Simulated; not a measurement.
Reactions of C$_{3}$H$_{7}$FGe (`FC1C[CH]1[GeH3]`).

Isolated molecules relaxed with PBE0-D4/def2-TZVP; ΔE leaves out vibrations. CBS: MP2 limit from def2 TZ/QZ plus the TZ coupled-cluster correction, frozen cores. This one scheme is used for every species, atoms too. No spin–orbit coupling; open shells (•) take unrestricted orbitals. Spin–orbit coupling would lower the free atoms: a little for C, F; clearly for Ge. For Ge outer-core shells are correlated without core-valence functions, so the limit isn't a true one: a few kJ/mol of doubt a bond, and 10 to 20 or more in all where bonds break to atoms. Scalar relativity is left out up to krypton. Each species was taken in one conformer, which may not be the lowest.

Problem. Order these by ΔE at CCSD(T)/CBS, lowest first. (Estimate.)
A. `F[C@H]1C[C@@H]1[GeH3]` → 3 C• + F• + Ge• + 7 H•
B. `F[C@H]1C[C@@H]1[GeH3]` + `CC=N` → `C/C=[N]\[GeH3]` + `FC1CC1`
C. `F[C@H]1C[C@@H]1[GeH3]` + H–F → `[F][GeH3]` + `FC1CC1`
D. `F[C@H]1C[C@@H]1[GeH3]` + `NB(O)F` → `NB(F)[O][GeH3]` + `FC1CC1`
E. `F[C@H]1C[C@@H]1[GeH3]` + H–F → `F[C@H]1C[C@@H]1F` + GeH₄
F. `F[C@H]1C[C@@H]1[GeH3]` + `C=C(N)O` → `C=C(N)[O][GeH3]` + `FC1CC1`
G. `F[C@H]1C[C@@H]1[GeH3]` → `FC1CC1` + `[GeH2]`

Solution. C (-0.59 eV), D (-0.46 eV), F (-0.33 eV), B (-0.01 eV), E (+0.89 eV), G (+1.66 eV), A (+45.14 eV).

Largest T1 diagnostic: 0.013, for `C/C=[N]\[GeH3]`.

Wall-clock times of runs on species here: PBE0-D4/def2-TZVP vibrational analysis (9 runs), 1.2 s to 2.6 min each. They ran on 2 threads of AMD EPYC 7R13 or Arm Neoverse N1 (where recorded), plus one NVIDIA H100 GPU for one of the runs. Some shared hosts and GPUs; development build.
